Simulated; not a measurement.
Reaction (ligand exchange at a B–O bond): `CBOC=[Se]` + HCl → `CBCl` + `OC=[Se]`

Gas-phase electronic energies from the program, PBE0-D4/def2-TZVP geometries. CCSD(T)/CBS adds triple-zeta CCSD(T) − MP2 to the extrapolated MP2 energy (def2 sets, frozen cores). This one scheme is used for every species. DFT in def2-TZVPP. For Se outer-core shells are correlated without core-valence functions, which leaves a few kJ/mol of doubt a bond. Scalar relativity is left out up to krypton. One conformer a species, not always the lowest.

Q: Is it downhill or uphill in electronic energy at CCSD(T)/CBS, and by how much? (Estimate.)

A: The calculation gave: Uphill: ΔE = +25.6 kJ/mol.

Q: What do these levels give: PBE0-D4, HF/def2-TZVPP, MP2/def2-TZVPP, HF/def2-QZVPP, SCS-MP2/def2-QZVPP, HF/CBS(def2)? (An estimate is asked.)

A: Computed: PBE0-D4 17.0, HF/def2-TZVPP 22.4, MP2/def2-TZVPP 23.3, HF/def2-QZVPP 22.8, SCS-MP2/def2-QZVPP 23.4, HF/CBS(def2) 22.9 kJ/mol.

Largest T1 diagnostic among the species: 0.017.

The D4 term adds +7.1 kJ/mol with B3LYP and +4.1 kJ/mol with PBE0; it sums over pairs of atoms, weighted by their polarisabilities, and B3LYP, whose exchange is more repulsive, gets the larger term.

B3LYP here is the variant with VWN-RPA as its local correlation; programs differ in this.

Wall times of runs on species here (2 to 7 atoms): CCSD(T)/def2-QZVPP single point, 0.95 s; PBE0-D4/def2-TZVP vibrational analysis (3 runs), 1.5 to 52 s each. They ran on 2 threads of Arm Neoverse V2 (where recorded). Some hosts were shared, and the program was a development build.
